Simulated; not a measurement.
The nuclear charge of neutral americium is varied continuously with 95 electrons held in [Rn] 5f7 7s2. Calculated with a radial shooting solver on a logarithmic mesh with Libxc functionals: scalar-relativistic Kohn-Sham, PBE, spin-unpolarised, spherical densities, finite nucleus; Fermi nuclear charge, rms radius 5.9048 fm. By the Hellmann-Feynman theorem dE/dZ = E(electron-nucleus)/Z, the electronic potential at the nucleus (averaged over a nucleus of fixed radius). The scalar-relativistic energy here is not variational (the density holds large components alone), so the two differ by a part that grows with Z.

| Z | E (hartree) | E(electron-nucleus)/Z (hartree) | HOMO | e(HOMO) (eV) | <r> HOMO (bohr) |
|---|---|---|---|---|---|
| 94.8 | -30201.4560 | -810.501 | 5f | -0.626 | 1.414 |
| 94.9 | -30283.6965 | -811.983 | 5f | -1.559 | 1.388 |
| 95 | -30366.0902 | -813.466 | 5f | -2.549 | 1.365 |
| 95.1 | -30448.6371 | -814.949 | 5f | -3.590 | 1.345 |
| 95.2 | -30531.3373 | -816.432 | 5f | -4.674 | 1.327 |
| 95.3 | -30614.1908 | -817.917 | 7s | -5.677 | 3.866 |
| 95.4 | -30697.1979 | -819.403 | 7s | -6.317 | 3.802 |
| 95.5 | -30780.3587 | -820.890 | 7s | -6.974 | 3.741 |
| 95.6 | -30863.6733 | -822.379 | 7s | -7.648 | 3.683 |
| 95.7 | -30947.1418 | -823.869 | 7s | -8.338 | 3.628 |
| 95.8 | -31030.7645 | -825.360 | 7s | -9.043 | 3.575 |
| 95.9 | -31114.5415 | -826.853 | 7s | -9.763 | 3.525 |
| 96 | -31198.4729 | -828.347 | 7s | -10.498 | 3.478 |

The central difference of E at Z = 95 is -824.703 hartree, to compare with the third column; the second derivative is -15.3 hartree.

Time and hardware: 13 timed runs behind this needed 0.18 to 0.27 s of wall time each (median 0.19 s), on one thread (processor not recorded).
